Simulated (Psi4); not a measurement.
CH$_{4}$N, charge -1, singlet, at a GFN2-xTB geometry (a state made from the parent by changing its charge) (a gas-phase anion, which may not be bound at this level); MP2/aug-cc-pVDZ run with Psi4.

Input for Psi4:
```
memory 2 GB

molecule mol {
-1 1
  C    -0.550091    0.137631    0.116936
  N     0.705914   -0.290934   -0.231033
  H    -0.839224    0.171356    1.261819
  H    -1.307578   -0.532881   -0.331230
  H    -0.891479    1.218334   -0.216274
  H     1.397430    0.353939    0.201303
}

set basis aug-cc-pvdz
set reference rhf
set freeze_core true
set mp2_type conv
set scf_type pk
set puream true
set d_convergence 1e-8

energy('mp2')
print_variables()
```

It wrote (shortened):

```
   => Loading Basis Set <=

    Name: AUG-CC-PVDZ
    Role: ORBITAL
    Keyword: BASIS

         ---------------------------------------------------------
                                   SCF
               by Justin Turney, Rob Parrish, Andy Simmonett
                          and Daniel G. A. Smith
                              RHF Reference
         ---------------------------------------------------------

  ==> Geometry <==

    Molecular point group: c1
    Full point group: C1

    Geometry (in Angstrom), charge = -1, multiplicity = 1:

       Center              X                  Y                   Z               Mass
    ------------   -----------------  -----------------  -----------------  -----------------
         C           -0.604368251244     0.177657676932     0.147206564390    12.000000000000
         N            0.651636748756    -0.250907323068    -0.200762435610    14.003074004430
         H           -0.893501251244     0.211382676932     1.292089564390     1.007825032230
         H           -1.361855251244    -0.492854323068    -0.300959435610     1.007825032230
         H           -0.945756251244     1.258360676932    -0.186003435610     1.007825032230
         H            1.343152748756     0.393965676932     0.231573564390     1.007825032230

  Running in c1 symmetry.

  Rotational constants: A =      4.04643  B =      0.87796  C =      0.84046 [cm^-1]
  Rotational constants: A = 121308.98686  B =  26320.59150  C =  25196.38605 [MHz]
  Nuclear repulsion =   36.309759925990718

  Charge       = -1
  Multiplicity = 1
  Electrons    = 18
  Nalpha       = 9
  Nbeta        = 9

  ==> Algorithm <==

  SCF Algorithm Type is PK.
  DIIS enabled.
  MOM disabled.
  Fractional occupation disabled.
  Guess Type is SAD.
  Energy threshold   = 1.00e-08
  Density threshold  = 1.00e-08
  Integral threshold = 1.00e-12

  ==> Primary Basis <==

  Basis Set: AUG-CC-PVDZ
    Blend: AUG-CC-PVDZ
    Number of shells: 38
    Number of basis functions: 82
    Number of Cartesian functions: 86
    Spherical Harmonics?: true
    Max angular momentum: 2

  ==> Integral Setup <==

  Using in-core PK algorithm.
   Calculation information:
      Number of atoms:                   6
      Number of AO shells:              38
      Number of primitives:             78
      Number of atomic orbitals:        86
      Number of basis functions:        82

      Integral cutoff                 1.00e-12
      Number of threads:                 1

  Performing in-core PK
  Using 11583812 doubles for integral storage.
  We computed 274911 shell quartets total.
  Whereas there are 274911 unique shell quartets.

  ==> DiskJK: Disk-Based J/K Matrices <==

    J tasked:                  Yes
    K tasked:                  Yes
    wK tasked:                  No
    Schwarz Cutoff:          1E-12

  Minimum eigenvalue in the overlap matrix is 6.0915916597E-04.
  Reciprocal condition number of the overlap matrix is 6.4852018127E-05.
    Using symmetric orthogonalization.

  ==> Pre-Iterations <==

  SCF Guess: Superposition of Atomic Densities via on-the-fly atomic UHF (no occupation information).

   -------------------------
    Irrep   Nso     Nmo
   -------------------------
     A         82      82
   -------------------------
    Total      82      82
   -------------------------

  ==> Iterations <==

                        Total Energy        Delta E     RMS |[F,P]|

   @RHF iter SAD:   -93.80241561058354   -9.38024e+01   0.00000e+00
   @RHF iter   1:   -94.29971221748049   -4.97297e-01   8.19187e-03 ADIIS/DIIS
   @RHF iter   2:   -93.54485465541194    7.54858e-01   1.29438e-02 ADIIS/DIIS
   @RHF iter   3:   -94.52456081578069   -9.79706e-01   2.68616e-03 ADIIS/DIIS
   @RHF iter   4:   -94.55241941524532   -2.78586e-02   8.06759e-04 ADIIS/DIIS
   @RHF iter   5:   -94.55580479134511   -3.38538e-03   2.49583e-04 ADIIS/DIIS
   @RHF iter   6:   -94.55613151321143   -3.26722e-04   4.70917e-05 DIIS
   @RHF iter   7:   -94.55615214643235   -2.06332e-05   2.04851e-05 DIIS
   @RHF iter   8:   -94.55615622690810   -4.08048e-06   8.36358e-06 DIIS
   @RHF iter   9:   -94.55615690207291   -6.75165e-07   2.96616e-06 DIIS
   @RHF iter  10:   -94.55615697483125   -7.27583e-08   6.74638e-07 DIIS
   @RHF iter  11:   -94.55615697819462   -3.36337e-09   1.12903e-07 DIIS
   @RHF iter  12:   -94.55615697829626   -1.01636e-10   1.67362e-08 DIIS
   @RHF iter  13:   -94.55615697829897   -2.71427e-12   2.70033e-09 DIIS
  Energy and wave function converged.

  ==> Post-Iterations <==

    Orbital Energies [Eh]
    ---------------------

    Doubly Occupied:

[...]
    Virtual:

[...]
      82A      3.746184

    Final Occupation by Irrep:
              A
    DOCC [     9 ]
    NA   [     9 ]
    NB   [     9 ]

  @RHF Final Energy:   -94.55615697829897

   => Energetics <=

    Nuclear Repulsion Energy =             36.3097599259907184
    One-Electron Energy =                -203.9562639190697553
    Two-Electron Energy =                  73.0903470147800505
    Total Energy =                        -94.5561569782989721

Computation Completed

Properties will be evaluated at   0.000000,   0.000000,   0.000000 [a0]

Properties computed using the SCF density matrix

 Multipole Moments:

 ------------------------------------------------------------------------------------
     Multipole            Electronic (a.u.)      Nuclear  (a.u.)        Total (a.u.)
 ------------------------------------------------------------------------------------

 L = 1.  Multiply by 2.5417464519 to convert [e a0] to [Debye]
 Dipole X            :          1.1195937           -1.7436735           -0.6240798
 Dipole Y            :         -0.7622087            1.2858632            0.5236545
 Dipole Z            :         -0.5794737            0.9724580            0.3929842
 Magnitude           :                                                    0.9045033

 ------------------------------------------------------------------------------------
[...]
  DIE_IF_NOT_CONVERGED          => (empty)
[...]
  FREEZE_CORE_POLICY            => (empty)
  FROZEN_DOCC                   => (empty)
  FROZEN_UOCC                   => (empty)
  INTEGRAL_PACKAGE              => (empty)
  IP_POLES                      => (empty)
  LEVEL_SHIFT                   => (empty)
  LITERAL_CFOUR                 => (empty)
  LS_THC_BASIS_TOLERANCE        => (empty)
  LS_THC_DF                     => (empty)
  LS_THC_PRUNING_SCHEME         => (empty)
  LS_THC_RADIAL_POINTS          => (empty)
  LS_THC_SPHERICAL_POINTS       => (empty)
  LS_THC_S_EPSILON              => (empty)
  LS_THC_WEIGHTS_TOLERANCE      => (empty)
  MAT_NUM_COLUMN_PRINT          => (empty)
  MAX_MOGRAD_CONVERGENCE        => (empty)
  MAX_RADIAL_MOMENT             => (empty)
  MBIS_D_CONVERGENCE            => (empty)
  MBIS_MAXITER                  => (empty)
  MBIS_PRUNING_SCHEME           => (empty)
  MBIS_RADIAL_POINTS            => (empty)
  MBIS_SPHERICAL_POINTS         => (empty)
  MOGRAD_DAMPING                => (empty)
  MOLDEN_WITH_VIRTUAL           => (empty)
  MO_MAXITER                    => (empty)
  MO_READ                       => (empty)
  MO_STEP_MAX                   => (empty)
  MO_WRITE                      => (empty)
  MP2_OS_SCALE                  => (empty)
  MP2_SOS_SCALE                 => (empty)
  MP2_SOS_SCALE2                => (empty)
  MP2_SS_SCALE                  => (empty)
  MP2_TYPE                      => CONV            !
  MP_TYPE                       => (empty)
  NAT_ORBS                      => (empty)
  NUM_FROZEN_DOCC               => (empty)
  NUM_FROZEN_UOCC               => (empty)
  NUM_GPUS                      => (empty)
  OCC_ORBS_PRINT                => (empty)
  OEPROP                        => (empty)
  OPT_METHOD                    => (empty)
  ORBITAL_OPTIMIZER_PACKAGE     => (empty)
  ORB_OPT                       => FALSE           !
  ORB_RESP_SOLVER               => (empty)
  ORTH_TYPE                     => (empty)
  OS_SCALE                      => (empty)
  PARENT_SYMMETRY               => (empty)
  PCG_BETA_TYPE                 => (empty)
  PCG_CONVERGENCE               => (empty)
  PCG_MAXITER                   => (empty)
  PCM                           => (empty)
  PE                            => (empty)
  PRINT                         => (empty)
  PRINT_NOONS                   => (empty)
  PROPERTIES                    => (empty)
  PROPERTIES_ORIGIN             => (empty)
  PUREAM                        => TRUE            !
  QC_MODULE                     => (empty)
  RAS1                          => (empty)
  RAS2                          => (empty)
  RAS3                          => (empty)
  RAS4                          => (empty)
  RELATIVISTIC                  => (empty)
  RELAXED                       => (empty)
  REMP_A                        => (empty)
  RESTRICTED_DOCC               => (empty)
  RESTRICTED_UOCC               => (empty)
  RMS_MOGRAD_CONVERGENCE        => (empty)
  R_CONVERGENCE                 => (empty)
  SCF_TYPE                      => PK              !
  SCREENING                     => (empty)
  SCS_TYPE                      => (empty)
  SOCC                          => (empty)
  SOS_TYPE                      => (empty)
  SPIN_SCALE_TYPE               => NONE            !
  SS_SCALE                      => (empty)
  SYMMETRIZE                    => (empty)
  TPDM_ABCD_TYPE                => (empty)
  WFN                           => (empty)
  WFN_TYPE                      => OMP2            !
  WRITER_FILE_LABEL             => (empty)
  ZORA_BASIS_TOLERANCE          => (empty)
  ZORA_NR_DEBUG                 => (empty)
  ZORA_PRUNING_SCHEME           => (empty)
  ZORA_RADIAL_POINTS            => (empty)
  ZORA_SPHERICAL_POINTS         => (empty)

 ==============================================================================
 ==============================================================================
 ==============================================================================

                             MP2
                    Program Written by Ugur Bozkaya,
              Additional Contributions by J. P. Misiewicz

 ==============================================================================
 ==============================================================================
 ==============================================================================

	MO spaces per irreps...

	IRREP   FC    OCC   VIR  FV
	==============================
	   A     2     7    73    0
	==============================

	Cost of iabc is     24 MB
	Cost of abcd is    216 MB
	Switching to the incore algorithm for iabc..
	Switching to the incore algorithm for abcd..

	Computing MP2 energy using SCF MOs (Canonical MP2)...
	==============================================================================
	Nuclear Repulsion Energy (a.u.)    :    36.30975992599072
	SCF Energy (a.u.)                  :   -94.55615697829897
	REF Energy (a.u.)                  :   -94.55615697829897
	Alpha-Alpha Contribution (a.u.)    :    -0.04371882217798
	Alpha-Beta Contribution (a.u.)     :    -0.27579410000309
	Beta-Beta Contribution (a.u.)      :    -0.04371882217798
	Scaled_SS Correlation Energy (a.u.):    -0.02914588145199
	Scaled_OS Correlation Energy (a.u.):    -0.33095292000371
	SCS-MP2 Total Energy (a.u.)        :   -94.91625577975468
	SOS-MP2 Total Energy (a.u.)        :   -94.88710989830268
	SCSN-MP2 Total Energy (a.u.)       :   -94.71004723236545
	SCS-MP2-VDW Total Energy (a.u.)    :   -94.95289224848092
	SOS-PI-MP2 Total Energy (a.u.)     :   -94.94226871830330
	MP2 Correlation Energy (a.u.)      :    -0.36323174435905
	MP2 Total Energy (a.u.)            :   -94.91938872265803
	==============================================================================

  Variable Map:
  ----------------------------------------------------------------------------
[...]
  Array Variable Map:
  ----------------------------------------------------------------------------
[...]
[...]
```
